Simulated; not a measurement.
Rf2+, configuration [Hg] 5f14 6p5.75 7s2 6d0.25 (fractional occupations, a model configuration). All-electron calculation, Dirac Kohn-Sham, LDA (Slater exchange, Perdew-Wang correlation), spin-unpolarised, spherical densities, finite nucleus; open shells fill j = l - 1/2 first; Fermi nuclear charge, rms radius 5.95 fm (estimated from 0.836 A^(1/3) + 0.57 fm). Program: a radial shooting solver on a logarithmic mesh with Libxc functionals.

Radial electron density D(r) = 4 pi r^2 rho(r):

```
   r/bohr * D(r) (the largest magnitude, 207, reaches the edge; | marks zero)
0.0007664 |        *
0.0008994 |          *
 0.001047 |            *
 0.001229 |              *
  0.00143 |                 *
 0.001679 |                    *
 0.001954 |                       *
 0.002293 |                           *
  0.00267 |                               *
 0.003133 |                                  *
 0.003647 |                                      *
  0.00428 |                                         *
 0.004983 |                                            *
 0.005847 |                                             *
 0.006807 |                                              *
 0.007988 |                                             *
   0.0093 |                                            *
  0.01091 |                                          *
   0.0127 |                                        *
  0.01479 |                                       *
  0.01736 |                                        *
  0.02021 |                                          *
  0.02371 |                                               *
   0.0276 |                                                   *
  0.03239 |                                                      *
  0.03771 |                                                      *
  0.04426 |                                                   *
  0.05152 |                                               *
  0.06046 |                                            *
  0.07038 |                                              *
   0.0826 |                                                   *
  0.09616 |                                                      *
   0.1128 |                                                    *
   0.1314 |                                             *
   0.1542 |                                      *
   0.1795 |                                    *
   0.2106 |                                       *
   0.2452 |                                         *
   0.2877 |                                    *
   0.3349 |                          *
   0.3899 |                  *
   0.4576 |               *
   0.5327 |               *
   0.6251 |              *
   0.7278 |            *
    0.854 |         *
   0.9942 |      *
    1.167 |    *
    1.358 |   *
    1.594 | *
    1.856 |*
    2.178 |*
    2.535 *
    2.975 *
    3.463 *
    4.064 *
    4.731 *
    5.552 *
    6.464 *
    7.585 *
```

D(r) has 5 maxima, at r = 0.00681, 0.0348, 0.0993, 0.237, 0.541 bohr, and minima at 0.0151, 0.0614, 0.172, 0.492 bohr, inside which lie 2.17, 10.72, 30.28, 64.16 electrons.

The calculation behind this took 0.28 s of wall time on one thread of Arm Neoverse N1. The host was shared with other jobs, which can slow a run.
